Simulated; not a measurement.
Gas-phase electronic energies from the program, PBE0-D4/def2-TZVP geometries. CCSD(T)/CBS adds triple-zeta CCSD(T) − MP2 to the extrapolated MP2 energy (def2 sets, frozen cores). This one scheme is used for every species. Functionals use def2-TZVPP. B3LYP here is the variant with VWN-RPA as its local correlation; programs differ in this. Each species was taken in one conformer, which may not be the lowest.

Consider the formal exchange of groups at the Si–Si bond: `O[SiH](S)[SiH2][SiH3]` + `C=O` → `O=C[SiH](O)S` + disilane.

| level | ΔE (kJ/mol) | difference from CCSD(T)/CBS |
| --- | --- | --- |
| r2SCAN-D4 | 7.4 | -2.4 |
| PBE0-D4 | 16.5 | 6.7 |
| B3LYP-D4 | 9.0 | -0.8 |
| ωB97X-V | 8.1 | -1.7 |
| ωB97M-V | 3.6 | -6.2 |
| B2PLYP | 3.8 | -6.0 |
| PBE | 10.6 | 0.8 |
| r2SCAN | 5.9 | -3.9 |
| B3LYP | 1.9 | -7.9 |
| MP2/def2-TZVPP | 8.3 | -1.5 |
| SCS-MP2/def2-TZVPP | 5.5 | -4.3 |
| HF/def2-QZVPP | -0.1 | -9.9 |
| MP2/def2-QZVPP | 8.7 | -1.1 |
| SCS-MP2/def2-QZVPP | 5.9 | -3.9 |
| HF/CBS(def2) | -0.2 | -10.0 |
| CCSD/CBS(def2) | 9.2 | -0.6 |
| CCSD(T)/CBS | 9.8 | 0 |

Largest T1 diagnostic among the species: 0.015.

The D4 term adds +7.1 kJ/mol with B3LYP and +4.4 kJ/mol with PBE0; it sums over pairs of atoms, weighted by their polarisabilities, and B3LYP, whose exchange is more repulsive, gets the larger term. In def2-TZVPP, CCSD(T) changes the Hartree–Fock value by +8.1 kJ/mol (the triples alone add +0.6 kJ/mol) and MP2 changes it by +7.7 kJ/mol.

CCSD(T)/CBS has its own doubt, a few kJ/mol and more with outer-core shells, so smaller differences from it don't rank the levels.

Wall times of runs on species here (4 to 13 atoms): PBE0-D4/def2-TZVPP single point (4 runs), 0.35 to 6 s each; B97M-V/def2-TZVPP single point (3 runs), 1.1 to 10 s each; PBE0-D4/def2-TZVP relaxation (4 runs), 4.1 s to 1.7 min each; CCSD(T)/def2-TZVPP single point (4 runs), 1 s to 7.5 min each. They ran on 2 to 4 threads of Intel Xeon Platinum 8488C or virtual AMD Turin (where recorded). Some hosts were shared, and the program was a development build.
